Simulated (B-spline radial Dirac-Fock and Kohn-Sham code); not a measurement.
Characteristic X-ray lines: Cm³¹⁺

System: the Cm³¹⁺ ion, configuration [Kr] 4d10 4f14 5s2 5p3.

Model: multi-electron Dirac-Fock with separately optimised hole states, Breit and Lamb-shift corrections added in first order. Program: a radial B-spline solver. A line energy is the difference of two single-hole energies; the list is a selection of electric-dipole transitions between resolved j subshells. Correlation and solid-state effects are left out.

| line | energy (eV) | wavelength (Å) |
| --- | --- | --- |
| K-N3 | 127089.9 | 0.097556 |
| K-M3 | 123418.4 | 0.10046 |
| K-M2 | 122314.9 | 0.10136 |
| K-L3 | 109270.8 | 0.11347 |
| K-L2 | 104586.3 | 0.11855 |
| L2-O1 | 23413.5 | 0.52954 |
| L1-N3 | 23381.8 | 0.53026 |
| L2-N4 | 22792.3 | 0.54397 |
| L2-N1 | 22018.6 | 0.56309 |
| L1-M3 | 19710.2 | 0.62903 |
| L2-M4 | 19447.3 | 0.63754 |
| L3-O1 | 18728.9 | 0.66199 |
| L1-M2 | 18606.7 | 0.66634 |
| L3-N5 | 18163.2 | 0.68261 |
| L3-N4 | 18107.8 | 0.68470 |
| L3-N1 | 17334.1 | 0.71526 |
| L2-M1 | 17330.8 | 0.71540 |
| L3-M5 | 14978.9 | 0.82773 |
| L3-M4 | 14762.7 | 0.83985 |
| L3-M1 | 12646.3 | 0.98040 |

Values without a named source are computed, but for edge energies of neutral atoms, which are taken from tables.
